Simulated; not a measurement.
Isolated molecules relaxed with PBE0-D4/def2-TZVP; ΔE leaves out vibrations. CCSD(T)/CBS is the MP2 limit (def2-TZVPP, def2-QZVPP) plus CCSD(T) − MP2 in def2-TZVPP, frozen cores. This one scheme is used for every species. Functionals use def2-TZVPP. B3LYP here is the variant with VWN-RPA as its local correlation; programs differ in this. For Se outer-core shells are correlated without core-valence functions, which leaves a few kJ/mol of doubt a bond. Scalar relativity is left out up to krypton. One conformer a species, not always the lowest.

`C[Se][SiH2]Cl` + H₂ → `C[Se][SiH3]` + HCl  (hydrogenolysis of the Si–Cl bond)

```
        species  B3LYP-D4 energy (Eh)
`C[Se][SiH2]Cl`           -3192.56328
             H₂              -1.18011
  `C[Se][SiH3]`           -2732.87603
            HCl            -460.83661
```

Question: Work out ΔE.

Answer: ΔE = (-2732.87603) + (-460.83661) − (-3192.56328) − (-1.18011) = 0.03075 Eh = +19.3 kcal/mol. CCSD(T)/CBS gives +19.5 kcal/mol.

Largest T1 diagnostic among the species: 0.009.

The D4 term adds +2.1 kcal/mol with B3LYP and +1.2 kcal/mol with PBE0; it sums over pairs of atoms, weighted by their polarisabilities, and B3LYP, whose exchange is more repulsive, gets the larger term. Leaving LDA and LC-ωPBE aside and taking each functional with its dispersion term where it has one, the values, not all of them listed here, spread over 2.2 kcal/mol, from CAM-B3LYP-D4 to r2SCAN-D4.

Wall times of runs on species here (2 to 9 atoms): CCSD(T)/def2-QZVPP single point (2 runs), 0.15 to 0.95 s each on 2 threads; r2SCAN-D4/def2-TZVPP single point (4 runs), 0.2 to 11 s each on 2 to 4 threads; PBE0-D4/def2-TZVP relaxation (4 runs), 0.15 to 36 s each on 2 to 4 threads; PBE0-D4/def2-TZVP vibrational analysis (4 runs), 0.15 s to 4 min each on 2 to 4 threads. The processor wasn't recorded. The program was a development build.
